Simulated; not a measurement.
Question: Coherent X-ray form factor from a spherical all-electron density. All-electron calculation, Dirac Kohn-Sham, relativistic LDA (MacDonald-Vosko exchange, VWN5 correlation), spin-unpolarised, spherical densities, finite nucleus; Fermi nuclear charge, rms radius of each element as measured or else 0.836 A^(1/3) + 0.57 fm. Program: a radial shooting solver on a logarithmic mesh with Libxc functionals.

| sin(theta)/lambda (1/angstrom) | f0 (electrons) |
|---|---|
| 0.05 | 75.819 |
| 0.1 | 75.283 |
| 0.15 | 74.405 |
| 0.2 | 73.209 |
| 0.25 | 71.726 |
| 0.3 | 69.994 |
| 0.4 | 65.950 |
| 0.5 | 61.429 |
| 0.6 | 56.764 |
| 0.8 | 48.001 |
| 1 | 40.819 |
| 1.25 | 34.063 |
| 1.5 | 28.946 |
| 2 | 21.358 |

The species is in the configuration that NIST lists as its ground one. Which atom or ion scatters so?

Answer: The lawrencium ion Lr27+, [Xe] 4f14 5d8. Extrapolating in s^2 from the first two rows gives f0(0) = 76.0, near the electron count 76; among species with that count, the fall with angle is slower the higher Z, and the table is that of Z = 103; from so few rows the species is fixed only to a neighbour or two.

Run time: the calculation behind this needed 0.14 s on one thread (processor not recorded).
